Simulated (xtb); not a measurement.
xtb input (GFN1-xTB):

```bash
xtb mol.xyz --gfn 1 --sp --chrg 0 --uhf 2
```
mol.xyz:
```
2

Ga    -0.00000000    -0.00000000    -0.77799776
Cl     0.00000000     0.00000000     1.41870179
```

Output:

```
-----------------------------------------------------------
     |                   =====================                   |
     |                           x T B                           |
     |                   =====================                   |
     |                         S. Grimme                         |
     |          Mulliken Center for Theoretical Chemistry        |
     |                    University of Bonn                     |
      -----------------------------------------------------------

   xtb is free software: you can redistribute it and/or modify it under
   the terms of the GNU Lesser General Public License as published by
   the Free Software Foundation, either version 3 of the License, or
   (at your option) any later version.

   xtb is distributed in the hope that it will be useful,
   but WITHOUT ANY WARRANTY; without even the implied warranty of
   MERCHANTABILITY or FITNESS FOR A PARTICULAR PURPOSE.  See the
   GNU Lesser General Public License for more details.

   Cite this work as:
   * C. Bannwarth, E. Caldeweyher, S. Ehlert, A. Hansen, P. Pracht,
     J. Seibert, S. Spicher, S. Grimme, WIREs Comput. Mol. Sci., 2020, 11,
     e01493. DOI: 10.1002/wcms.1493

   for GFN2-xTB:
   * C. Bannwarth, S. Ehlert and S. Grimme., J. Chem. Theory Comput., 2019,
     15, 1652-1671. DOI: 10.1021/acs.jctc.8b01176
   for GFN1-xTB:
   * S. Grimme, C. Bannwarth, P. Shushkov, J. Chem. Theory Comput., 2017,
     13, 1989-2009. DOI: 10.1021/acs.jctc.7b00118
   for GFN0-xTB:
   * P. Pracht, E. Caldeweyher, S. Ehlert, S. Grimme, ChemRxiv, 2019, preprint.
     DOI: 10.26434/chemrxiv.8326202.v1
   for GFN-FF:
   * S. Spicher and S. Grimme, Angew. Chem. Int. Ed., 2020, 59, 15665-15673.
     DOI: 10.1002/anie.202004239

   for ALPB and GBSA implicit solvation:
   * S. Ehlert, M. Stahn, S. Spicher, S. Grimme, J. Chem. Theory Comput.,
     2021, 17, 4250-4261. DOI: 10.1021/acs.jctc.1c00471

   for ddCOSMO and CPCM-X implicit solvation:
   * M. Stahn, S. Ehlert, S. Grimme, J. Phys. Chem. A,
     2023, XX, XXXX-XXXX. DOI: 10.1021/acs.jpca.3c04382

   for DFT-D4:
   * E. Caldeweyher, C. Bannwarth and S. Grimme, J. Chem. Phys., 2017,
     147, 034112. DOI: 10.1063/1.4993215
   * E. Caldeweyher, S. Ehlert, A. Hansen, H. Neugebauer, S. Spicher,
     C. Bannwarth and S. Grimme, J. Chem. Phys., 2019, 150, 154122.
     DOI: 10.1063/1.5090222
   * E. Caldeweyher, J.-M. Mewes, S. Ehlert and S. Grimme, Phys. Chem. Chem. Phys.
     2020, 22, 8499-8512. DOI: 10.1039/D0CP00502A

   for sTDA-xTB:
   * S. Grimme and C. Bannwarth, J. Chem. Phys., 2016, 145, 054103.
     DOI: 10.1063/1.4959605

   in the mass-spec context:
   * V. Asgeirsson, C. Bauer and S. Grimme, Chem. Sci., 2017, 8, 4879.
     DOI: 10.1039/c7sc00601b
   * J. Koopman and S. Grimme, ACS Omega 2019, 4, 12, 15120-15133.
     DOI: 10.1021/acsomega.9b02011

   for metadynamics refer to:
   * S. Grimme, J. Chem. Theory Comput., 2019, 155, 2847-2862
     DOI: 10.1021/acs.jctc.9b00143

   for SPH calculations refer to:
   * S. Spicher and S. Grimme, J. Chem. Theory Comput., 2021, 17, 1701-1714
     DOI: 10.1021/acs.jctc.0c01306

   for ONIOM refer to:
   * C. Plett, A. Katbashev, S. Ehlert, S. Grimme, M. Bursch,
     Phys. Chem. Chem. Phys., 2023, 25, 17860-17868. DOI: 10.1039/D3CP02178E

   for DIPRO refer to:
   * J. Kohn, N. Gildemeister, S. Grimme, D. Fazzi, A. Hansen,
     J. Chem. Phys., 2023, just accepted.

   for PTB refer to:
   * S. Grimme, M. Mueller, A. Hansen, J. Chem. Phys., 2023, 158, 124111.
     DOI: 10.1063/5.0137838

   with help from (in alphabetical order)
   P. Atkinson, C. Bannwarth, F. Bohle, G. Brandenburg, E. Caldeweyher
   M. Checinski, S. Dohm, S. Ehlert, S. Ehrlich, I. Gerasimov, C. Hölzer
   A. Katbashev, J. Kohn, J. Koopman, C. Lavigne, S. Lehtola, F. März, M. Müller,
   F. Musil, H. Neugebauer, J. Pisarek, C. Plett, P. Pracht, F. Pultar,
   J. Seibert, P. Shushkov, S. Spicher, M. Stahn, M. Steiner, T. Strunk,
   J. Stückrath, T. Rose, and J. Unsleber

   ID    Z sym.   atoms
    1   31 Ga     1
    2   17 Cl     2

           -------------------------------------------------
          |                Calculation Setup                |
           -------------------------------------------------

           -------------------------------------------------
          |                 G F N 1 - x T B                 |
           -------------------------------------------------

        Reference                      10.1021/acs.jctc.7b00118
      * Hamiltonian:
        H0-scaling (s, p, d)           1.850000    2.250000    2.000000
        zeta-weighting                 0.000000
      * Dispersion:
        s8                             2.400000
        a1                             0.630000
        a2                             5.000000
        s9                             0.000000
      * Repulsion:
        kExp                           1.500000
        rExp                           1.000000
      * Coulomb:
        alpha                          2.000000
        third order                    atomic
        anisotropic                    false
      * Halogen bond correction:
        rad-scale                      1.300000
        damping                        0.440000

          ...................................................
          :                      SETUP                      :
          :.................................................:
          :  # basis functions                  20          :
          :  # atomic orbitals                  18          :
          :  # shells                            6          :
          :  # electrons                        10          :
          :  # halogen bonds                     0          :
          :  max. iterations                   250          :
          :  Hamiltonian                  GFN1-xTB          :
          :  restarted?                      false          :
          :  GBSA solvation                  false          :
          :  PC potential                    false          :
          :  electronic temp.          300.0000000     K    :
          :  accuracy                    1.0000000          :
          :  -> integral cutoff          0.2500000E+02      :
          :  -> integral neglect         0.1000000E-07      :
          :  -> SCF convergence          0.1000000E-05 Eh   :
          :  -> wf. convergence          0.2000000E-04 e    :
          :  Broyden damping             0.4000000          :
          :  net charge                          0          :
          :  unpaired electrons                  2          :
          ...................................................

 iter      E             dE          RMSdq      gap      omega  full diag
   1     -5.3850817 -0.538508E+01  0.426E+00    0.00       0.0  T
   2     -5.3942347 -0.915309E-02  0.243E+00    0.00       1.0  T
   3     -5.3943492 -0.114410E-03  0.121E+00    0.00       1.0  T
   4     -5.3943535 -0.435006E-05  0.141E-02    0.00       5.0  T
   5     -5.3943535 -0.640099E-08  0.651E-03    0.00      10.9  T
   6     -5.3943535 -0.354103E-09  0.227E-05    0.00    3112.8  T
   7     -5.3943535 -0.408562E-13  0.157E-05    0.00    4494.8  T

   *** convergence criteria satisfied after 7 iterations ***

         #    Occupation            Energy/Eh            Energy/eV
      -------------------------------------------------------------
         1        2.0000           -0.9093979             -24.7460
         2        2.0000           -0.5351685             -14.5627
         3        2.0000           -0.4799773             -13.0608
         4        2.0000           -0.4799773             -13.0608
         5        1.0000           -0.4183117             -11.3828
         6        0.5000           -0.1704034              -4.6369 (HOMO)
         7        0.5000           -0.1704034              -4.6369 (LUMO)
         8                         -0.0895392              -2.4365
         9                         -0.0895392              -2.4365
        10                         -0.0730945              -1.9890
        11                         -0.0442129              -1.2031
       ...                                ...                  ...
        18                          0.2666400               7.2556
      -------------------------------------------------------------
                  HL-Gap            0.0000000 Eh            0.0000 eV
             Fermi-level           -0.3096165 Eh           -8.4251 eV

 transition dipole moment (au) for excitation:           5           6
     X       Y       Z
   0.0017   0.8237  -0.0000  total (au/Debye):    0.824   2.094
 dE (eV)             :    6.746
 oscillator strength :  0.15860E+00

 SCC (total)                   0 d,  0 h,  0 min,  0.004 sec
 SCC setup                      ...        0 min,  0.000 sec (  5.543%)
 Dispersion                     ...        0 min,  0.000 sec (  0.559%)
 classical contributions        ...        0 min,  0.000 sec (  0.438%)
 integral evaluation            ...        0 min,  0.001 sec ( 17.513%)
 iterations                     ...        0 min,  0.001 sec ( 23.426%)
 molecular gradient             ...        0 min,  0.001 sec ( 20.487%)
 printout                       ...        0 min,  0.001 sec ( 31.732%)

         :::::::::::::::::::::::::::::::::::::::::::::::::::::
         ::                     SUMMARY                     ::
         :::::::::::::::::::::::::::::::::::::::::::::::::::::
         :: total energy              -5.389998568758 Eh    ::
         :: gradient norm              0.004773767692 Eh/a0 ::
         :: HOMO-LUMO gap              0.000000000000 eV    ::
         ::.................................................::
         :: SCC energy                -5.394353510164 Eh    ::
         :: -> electrostatic           0.000233371412 Eh    ::
         :: repulsion energy           0.004760561113 Eh    ::
         :: dispersion energy         -0.000405619707 Eh    ::
         :: halogen bond corr.         0.000000000000 Eh    ::
         :: add. restraining           0.000000000000 Eh    ::
         :: total charge               0.000000000000 e     ::
         :::::::::::::::::::::::::::::::::::::::::::::::::::::

           -------------------------------------------------
          |                Property Printout                |
           -------------------------------------------------

    * Orbital Energies and Occupations

         #    Occupation            Energy/Eh            Energy/eV
      -------------------------------------------------------------
         1        2.0000           -0.9093979             -24.7460
         2        2.0000           -0.5351685             -14.5627
         3        2.0000           -0.4799773             -13.0608
         4        2.0000           -0.4799773             -13.0608
         5        1.0000           -0.4183117             -11.3828
         6        0.5000           -0.1704034              -4.6369 (HOMO)
         7        0.5000           -0.1704034              -4.6369 (LUMO)
         8                         -0.0895392              -2.4365
         9                         -0.0895392              -2.4365
        10                         -0.0730945              -1.9890
        11                         -0.0442129              -1.2031
        12                         -0.0442129              -1.2031
        13                         -0.0384379              -1.0459
        14                         -0.0384379              -1.0459
        15                         -0.0119969              -0.3265
        16                         -0.0027103              -0.0738
        17                         -0.0027103              -0.0738
        18                          0.2666400               7.2556
      -------------------------------------------------------------
Note: The following floating-point exceptions are signalling: IEEE_UNDERFLOW_FLAG IEEE_DENORMAL
normal termination of xtb
                  HL-Gap            0.0000000 Eh            0.0000 eV
             Fermi-level           -0.3096165 Eh           -8.4251 eV

  Mulliken/CM5 charges         n(s)   n(p)   n(d)
     1Ga    0.05927  0.05189   1.482  1.214  0.245
     2Cl   -0.05927 -0.05189   1.906  5.108  0.046

Wiberg/Mayer (AO) data.
largest (>0.10) Wiberg bond orders for each atom

 ---------------------------------------------------------------------------
     #   Z sym  total        # sym  WBO       # sym  WBO       # sym  WBO
 ---------------------------------------------------------------------------
     1  31 Ga   1.362 --     2 Cl   1.362
     2  17 Cl   1.362 --     1 Ga   1.362
 ---------------------------------------------------------------------------

Topologies differ in total number of bonds
Writing topology from bond orders to xtbtopo.mol

 dipole moment from electron density (au)
     X       Y       Z
  -0.0000   0.0000  -0.6916  total (Debye):    1.758

           -------------------------------------------------
          | TOTAL ENERGY               -5.389998568758 Eh   |
          | GRADIENT NORM               0.004773767692 Eh/α |
          | HOMO-LUMO GAP               0.000000000000 eV   |
           -------------------------------------------------

------------------------------------------------------------------------
------------------------------------------------------------------------
 total:
 SCF:
```
